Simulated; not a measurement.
`BCCCO` + `O[SiH3]` → `OCCO[SiH3]` + `BC`  (substitution at a C–C bond)

Program: an electronic-structure code. Geometries: PBE0-D4/def2-TZVP. ΔE: electronic, gas phase. CCSD(T)/CBS adds triple-zeta CCSD(T) − MP2 to the extrapolated MP2 energy (def2 sets, frozen cores). This one scheme is used for every species. DFT in def2-TZVPP. B3LYP here is the variant with VWN-RPA as its local correlation; programs differ in this. Each species was taken in one conformer, which may not be the lowest.

```json
{"level": "r2SCAN-D4", "ΔE (kcal/mol)": "5.6", "difference from CCSD(T)/CBS": "-1.5"}
{"level": "B3LYP-D4", "ΔE (kcal/mol)": "4.7", "difference from CCSD(T)/CBS": "-2.4"}
{"level": "B3LYP", "ΔE (kcal/mol)": "4.7", "difference from CCSD(T)/CBS": "-2.4"}
{"level": "HF/def2-TZVPP", "ΔE (kcal/mol)": "3.8", "difference from CCSD(T)/CBS": "-3.3"}
{"level": "MP2/def2-TZVPP", "ΔE (kcal/mol)": "7.6", "difference from CCSD(T)/CBS": "0.5"}
{"level": "CCSD/def2-TZVPP", "ΔE (kcal/mol)": "6.3", "difference from CCSD(T)/CBS": "-0.8"}
{"level": "CCSD(T)/def2-TZVPP", "ΔE (kcal/mol)": "6.5", "difference from CCSD(T)/CBS": "-0.6"}
{"level": "HF/def2-QZVPP", "ΔE (kcal/mol)": "3.8", "difference from CCSD(T)/CBS": "-3.3"}
{"level": "HF/CBS(def2)", "ΔE (kcal/mol)": "3.8", "difference from CCSD(T)/CBS": "-3.3"}
{"level": "CCSD/CBS(def2)", "ΔE (kcal/mol)": "7.0", "difference from CCSD(T)/CBS": "-0.1"}
{"level": "CCSD(T)/CBS", "ΔE (kcal/mol)": "7.1", "difference from CCSD(T)/CBS": "0"}
```

Largest T1 diagnostic among the species: 0.011.

In def2-TZVPP, CCSD(T) changes the Hartree–Fock value by +2.7 kcal/mol (the triples alone add +0.1 kcal/mol) and MP2 changes it by +3.8 kcal/mol.

CCSD(T)/CBS has its own doubt, a few kJ/mol and more with outer-core shells, so smaller differences from it don't rank the levels.

Wall-clock times of runs on species here (6 to 14 atoms): PBE0-D4/def2-TZVPP single point (4 runs), 1 to 3.4 s each; B3LYP-D4/def2-TZVPP single point (4 runs), 1.2 to 6 s each; PBE0-D4/def2-TZVP relaxation (4 runs), 6 to 56 s each; CCSD(T)/def2-TZVPP single point (4 runs), 5.5 s to 4.6 min each. They ran on 2 to 4 threads of Arm Neoverse V1 or Intel Xeon 6975P-C (where recorded). Some hosts were shared with other jobs. The program was a development build.
